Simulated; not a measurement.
Computed with an electronic-structure code on PBE0-D4/def2-TZVP structures; ΔE is electronic, products minus reactants. CCSD(T)/CBS adds triple-zeta CCSD(T) − MP2 to the extrapolated MP2 energy (def2 sets, frozen cores). This one scheme is used for every species. DFT in def2-TZVPP. B3LYP here is the variant with VWN-RPA as its local correlation; programs differ in this. One conformer a species, not always the lowest.

Reaction (cleavage of the Si–B bond): `CB[SiH2]N` + `N[Si](O)(F)F` → `N[SiH2]O[Si](N)(F)F` + `BC`

**Question.** Is it downhill or uphill in electronic energy at CCSD(T)/CBS, and by how much? (Best estimate.)

**Answer.** The calculation gave: Downhill: ΔE = -152.8 kJ/mol.

**Question.** What do these levels give: PBE-D4, B3LYP-D4, ωB97X-V, ωB97M-V, B3LYP, HF/def2-TZVPP, CCSD(T)/def2-TZVPP, HF/def2-QZVPP, MP2/def2-QZVPP, SCS-MP2/def2-QZVPP, HF/CBS(def2), MP2/CBS(def2)? (Best estimate.)

**Answer.** The program gave: PBE-D4 -130.1, B3LYP-D4 -156.0, ωB97X-V -150.6, ωB97M-V -155.1, B3LYP -149.1, HF/def2-TZVPP -172.0, CCSD(T)/def2-TZVPP -151.6, HF/def2-QZVPP -174.5, MP2/def2-QZVPP -160.5, SCS-MP2/def2-QZVPP -161.7, HF/CBS(def2) -174.8, MP2/CBS(def2) -160.2 kJ/mol.

Largest T1 diagnostic among the species: 0.011.

In def2-TZVPP, CCSD(T) changes the Hartree–Fock value by +20.4 kJ/mol (the triples alone add +2.1 kJ/mol) and MP2 changes it by +13.1 kJ/mol. From PBE to PBE0 (25 % exact exchange), in def2-TZVPP and without D4, ΔE moves by −9.6 kJ/mol.

Wall-clock times of runs on species here (7 to 13 atoms): PBE-D4/def2-TZVPP single point (4 runs), 1.5 to 7 s each on 2 threads, plus one NVIDIA H100 GPU for one of the runs; PBE0-D4/def2-TZVP vibrational analysis (3 runs), 38 s to 3.1 min each on 2 threads. They ran on AMD EPYC 7R13 or Arm Neoverse V2 (where recorded). Some hosts and some GPUs were shared, and the program was a development build.
